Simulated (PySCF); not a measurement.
## Pd(AsH3)(CO)3: 2 charge schemes on one density

Compound: Pd(AsH3)(CO)3, C3H3AsO3Pd (singlet state).
Geometry (PBE0-D3(BJ)/def2-SVP, Å), atoms numbered from 1 in this order:
```
atom  x, y, z in Å
Pd1   -0.018    0.013   -0.769
As2    0.072   -0.090    1.782
H3     0.568    1.093    2.592
H4     0.911   -1.117    2.519
H5    -1.176   -0.311    2.616
C6     1.864    0.039   -1.353
O7     2.936    0.058   -1.738
C8    -0.999    1.691   -1.112
O9    -1.563    2.652   -1.343
C10   -0.981   -1.603   -1.366
O11   -1.516   -2.511   -1.797
```

Density: PBE0/pcSseg-1 (def2-TZVP on Pd) (PySCF); schemes: Mulliken and ESP-fitted. Geometry: PBE0-D3(BJ)/def2-SVP; no solvent, vibrations or thermal averaging. Atoms past krypton carry effective core potentials; spin–orbit coupling is left out. The calculation is non-relativistic apart from the core potentials, for arsenic too.

Q: Give the atomic charges in each scheme.

A: In e:

```tsv
atom	environment	Mulliken	ESP-fitted
Pd1	palladium bonded to As and 3 C	-0.186	-0.845
As2	arsenic bonded to Pd and 3 H	-0.069	+0.313
H3	hydrogen on As2	+0.076	-0.013
H4	hydrogen on As2	+0.076	-0.014
H5	hydrogen on As2	+0.076	-0.015
C6	carbon bonded to O and Pd	+0.203	+0.409
O7	oxygen bonded to C	-0.195	-0.218
C8	carbon bonded to O and Pd	+0.207	+0.410
O9	oxygen bonded to C	-0.195	-0.218
C10	carbon bonded to O and Pd	+0.201	+0.408
O11	oxygen bonded to C	-0.194	-0.217
```

Mean size of the charges over all atoms: ESP-fitted 0.280 e, Mulliken 0.152 e. Each set sums to the total charge, 0, to within 0.001 e. The ESP scheme is a least-squares fit of atom-centred charges to the potential on four shells outside the van der Waals surface, with the total charge fixed. The Mulliken scheme gives each basis function's population to the atom it is centred on and halves the overlap population of two atoms between them.

Lowest charge. The schemes don't all agree: Mulliken O7 and O9 (-0.195); ESP-fitted Pd1 (-0.845).

Highest charge. All schemes agree: Mulliken C8 (+0.207); ESP-fitted C8 (+0.410).

Q: How many electrons does the Mulliken scheme count on O11?

A: Z − q = 8 − (-0.194) = 8.194.

Q: Sum the charges by element, for elements with more than one atom.

A: 
| element | atoms | Mulliken | ESP-fitted |
| --- | --- | --- | --- |
| H | 3 | +0.228 | -0.042 |
| C | 3 | +0.611 | +1.227 |
| O | 3 | -0.584 | -0.653 |

The PBE0/pcSseg-1 Pd:def2-TZVP NMR shielding run behind this (11 atoms in its input) took 45 s of wall time on one thread of Intel Xeon Platinum 8488C, with a peak memory of 1.3 GiB. The host was shared with other jobs, which can slow a run.
